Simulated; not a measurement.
Basis sets compared for [W(PH2)(CO)5]- (C₅H₂O₅PW⁻). Total charge -1; singlet. Geometry PBE-D4/def2-SVP. The program on 4 threads of Arm Neoverse V1 on a shared host; times are rough, and most runs start from earlier orbitals.

```xyz
14

W    -0.171   -0.347    0.064
P     0.148    2.336    0.087
H     1.520    2.399    0.550
H     0.579    2.527   -1.284
C    -0.365   -2.338    0.024
O    -0.460   -3.512   -0.008
C     0.761   -0.331    1.893
O     1.293   -0.277    2.934
C    -1.088   -0.079   -1.754
O    -1.606    0.118   -2.785
C     1.663   -0.309   -0.864
O     2.706   -0.227   -1.387
C    -1.978   -0.073    0.999
O    -3.003    0.113    1.531
```

In the def2 sets W takes a core potential; there is no spin–orbit coupling.

```tsv
level	functions	energy (Eh)	HOMO (eV)	LUMO (eV)	wall time
PBE-D4/def2-SVPD	290	-975.3478	-1.38	1.23	9.5 s
PBE0-D4/def2-SVPD	290	-975.2641	-2.23	1.99	15 s
```

Task: Estimate the rows for PBE-D4/def2-TZVPD, PBE0-D4/def2-TZVPD (with forces).

Result: 
| level | functions | energy (Eh) | HOMO (eV) | LUMO (eV) | wall time |
| --- | --- | --- | --- | --- | --- |
| PBE-D4/def2-TZVPD | 489 | -976.1053 | -1.36 | 1.28 | 17 s |
| PBE0-D4/def2-TZVPD (with forces) | 489 | -976.0264 | -2.20 | 2.04 | 49 s |
